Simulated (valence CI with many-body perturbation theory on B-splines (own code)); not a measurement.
## E1 line list for Pa⁵⁹⁺

Method: configuration interaction combined with many-body perturbation theory (CI+MBPT): four valence electrons over a frozen Dirac-Fock core [Ar] 3d10, a basis of 11 s, 11 p, 9 d, 7 f, 5 g, 2 h, 1 i functions for each j, with the one-electron correlation potential Σ1 (screened to all orders), the two-electron term Σ2, the three-electron term Σ3, Breit, model QED; selected single and double excitations, second order for the rest (own B-spline code, finite nucleus).

No measured spectrum was set against this ion. As an estimate, large intervals hold to a few tenths of a per cent, small ones and those within an open d or f shell to about a per cent.

Lines 1 to 50 of 252 in falling wavelength, among levels below 1053.3 eV, chosen from the strongest by gf and those to the six lowest levels. Wavelengths and rates use the calculated energies. Electric multipoles are in the length gauge, E1 and E2 with the static RPA response of the core. Weak lines are less certain than strong ones. Lines between different terms over intervals too small for the method are left out, as are lines whose strength nearly cancels. The highest levels of a list are the least certain.

Levels are named by their leading jj configuration (3d3/2^4 stands for four electrons in 3d with j = 3/2), which in mixed levels can hold well under half, so a name can repeat and another be missing. Letters in brackets count levels of one name in rising energy.

```csv
λ vac (nm),Upper,Lower,A (s⁻¹),S (a.u.)
14.87,(4s^2 4p3/2^2) J=2,(4s^2 4p1/2 4d3/2) J=2,1.22e+06,9.89e-06
10.69,(4s 4p1/2 4p3/2 4d3/2) J=3 [a],(4s^2 4p3/2 4d3/2) J=2,8.09e+09,3.41e-02
10.07,(4s 4p1/2 4p3/2 4d5/2) J=4 [a],(4s^2 4p3/2 4d5/2) J=4,5.72e+09,2.59e-02
9.922,(4s 4p1/2^2 4d3/2) J=2,(4s^2 4p1/2 4d3/2) J=1,1.78e+10,4.29e-02
9.909,(4s 4p1/2 4p3/2 4d3/2) J=4,(4s^2 4p3/2 4d3/2) J=3,1.98e+10,8.54e-02
9.449,(4s 4p1/2 4p3/2 4d5/2) J=4 [b],(4s^2 4p3/2 4d5/2) J=3,9.27e+09,3.48e-02
9.222,(4s^2 4p3/2^2) J=2,(4s 4p1/2^2 4p3/2) J=1,1.29e+08,2.50e-04
9.058,(4s 4p1/2 4p3/2 4d3/2) J=2 [b],(4s^2 4p3/2 4d3/2) J=2,2.17e+10,3.97e-02
9.051,(4s 4p1/2 4p3/2 4d5/2) J=5,(4s^2 4p3/2 4d5/2) J=4,2.89e+10,1.16e-01
8.980,(4s 4p1/2^2 4p3/2) J=2,(4s^2 4p1/2 4p3/2) J=2,2.33e+10,4.16e-02
8.974,(4s 4p1/2 4p3/2 4d5/2) J=3 [a],(4s^2 4p3/2 4d5/2) J=2,1.40e+10,3.49e-02
8.951,(4s 4p1/2^2 4f5/2) J=2,(4s^2 4p1/2 4f5/2) J=2,1.25e+10,2.21e-02
8.885,(4s 4p1/2 4p3/2 4d3/2) J=1 [b],(4s^2 4p3/2 4d3/2) J=0,2.02e+10,2.10e-02
8.874,(4s 4p1/2 4p3/2 4d5/2) J=4 [c],(4s^2 4p3/2 4d5/2) J=3,2.00e+10,6.21e-02
8.856,(4s 4p1/2 4p3/2^2) J=3,(4s^2 4p3/2^2) J=2,2.74e+10,6.58e-02
8.854,(4s 4p1/2^2 4f5/2) J=3,(4s^2 4p1/2 4f5/2) J=2,3.58e+10,8.59e-02
8.828,(4s 4p1/2^2 4d5/2) J=3,(4s^2 4p1/2 4d5/2) J=3,2.46e+10,5.84e-02
8.811,(4s 4p1/2 4p3/2 4d3/2) J=2 [c],(4s^2 4p3/2 4d3/2) J=1,1.65e+10,2.78e-02
8.776,(4s 4p1/2 4p3/2 4d3/2) J=3 [b],(4s^2 4p3/2 4d3/2) J=2,1.17e+10,2.73e-02
8.745,(4s 4p1/2^2 4d5/2) J=3,(4s^2 4p1/2 4d5/2) J=2,3.44e+10,7.94e-02
8.694,(4p1/2^2 4p3/2^2) J=2,(4s 4p1/2 4p3/2^2) J=2 [b],2.48e+10,4.02e-02
8.691,(4s 4p1/2 4p3/2 4d3/2) J=1 [c],(4s^2 4p3/2 4d3/2) J=1,3.38e+10,3.29e-02
8.650,(4s 4p1/2^2 4f7/2) J=4,(4s^2 4p1/2 4f7/2) J=4,2.80e+10,8.06e-02
8.630,(4s 4p1/2^2 4f7/2) J=4,(4s^2 4p1/2 4f7/2) J=3,4.70e+10,1.34e-01
8.626,(4s 4p1/2 4p3/2 4d3/2) J=3 [c],(4s^2 4p3/2 4d3/2) J=3,3.35e+10,7.43e-02
8.626,(4s 4p1/2^2 4p3/2) J=2,(4s^2 4p1/2 4p3/2) J=1,2.65e+10,4.19e-02
8.608,(4s 4p1/2 4p3/2 4d5/2) J=3 [b],(4s^2 4p3/2 4d5/2) J=2,1.82e+10,4.00e-02
8.575,(4s 4p1/2 4p3/2 4d5/2) J=1 [c],(4s^2 4p3/2 4d5/2) J=1,3.10e+10,2.89e-02
8.559,(4s 4p1/2 4p3/2 4d5/2) J=1 [a],(4s^2 4p3/2 4d5/2) J=2,2.27e+10,2.10e-02
8.528,(4s 4p1/2^2 4d3/2) J=1,(4s^2 4p1/2 4d3/2) J=2,5.40e+10,4.96e-02
8.502,(4s 4p1/2 4p3/2^2) J=1 [a],(4s^2 4p3/2^2) J=0,2.30e+10,2.10e-02
8.476,(4s 4p1/2 4p3/2 4d5/2) J=2 [c],(4s^2 4p3/2 4d5/2) J=1,3.60e+10,5.41e-02
8.447,(4s^2 4p3/2^2) J=0,(4s 4p1/2^2 4p3/2) J=1,2.75e+08,8.19e-05
8.443,(4s 4p1/2^2 4f5/2) J=2,(4s^2 4p1/2 4f5/2) J=3,5.50e+10,8.17e-02
8.375,(4s 4p1/2 4p3/2 4d5/2) J=2 [b],(4s^2 4p3/2 4d5/2) J=2,3.01e+10,4.36e-02
8.374,(4s 4p1/2^2 4f7/2) J=3,(4s^2 4p1/2 4f7/2) J=4,5.45e+10,1.11e-01
8.357,(4s 4p1/2^2 4f5/2) J=3,(4s^2 4p1/2 4f5/2) J=3,3.32e+10,6.70e-02
8.355,(4s 4p1/2^2 4f7/2) J=3,(4s^2 4p1/2 4f7/2) J=3,1.74e+10,3.50e-02
8.226,(4s 4p1/2^2 4d3/2) J=2,(4s^2 4p1/2 4d3/2) J=2,3.88e+10,5.33e-02
8.195,(4s 4p1/2^2 4d5/2) J=2,(4s^2 4p1/2 4d5/2) J=3,5.95e+10,8.08e-02
8.132,(4s 4p1/2 4p3/2 4d5/2) J=3 [d],(4s^2 4p3/2 4d5/2) J=3,3.51e+10,6.53e-02
8.123,(4s 4p1/2^2 4d5/2) J=2,(4s^2 4p1/2 4d5/2) J=2,1.62e+10,2.14e-02
8.058,(4s^2 4p3/2^2) J=2,(4s 4p1/2^2 4p3/2) J=2,1.33e+08,1.71e-04
8.024,(4s 4p1/2 4p3/2 4d5/2) J=4 [b],(4s^2 4p3/2 4d5/2) J=4,1.92e+10,4.41e-02
7.993,(4s 4p1/2 4p3/2 4d5/2) J=2 [d],(4s^2 4p3/2 4d5/2) J=3,4.67e+10,5.89e-02
7.979,(4p1/2^2 4p3/2^2) J=0,(4s 4p1/2 4p3/2^2) J=1 [a],9.30e+10,2.33e-02
7.872,(4s 4p1/2^2 4p3/2) J=1,(4s^2 4p1/2 4p3/2) J=2,7.50e+10,5.42e-02
7.840,(4s 4p1/2 4p3/2^2) J=1 [a],(4s^2 4p3/2^2) J=2,2.63e+10,1.88e-02
7.752,(4s 4p1/2 4p3/2^2) J=2 [b],(4s^2 4p3/2^2) J=2,4.36e+10,5.02e-02
7.707,(4s 4p1/2 4p3/2 4d5/2) J=3 [c],(4s^2 4p3/2 4d5/2) J=4,4.64e+10,7.33e-02
```

Time and hardware: the calculation behind this took 3 min on one thread of Intel Xeon Platinum 8559C (Emerald Rapids). The host was shared, so the time is rough.
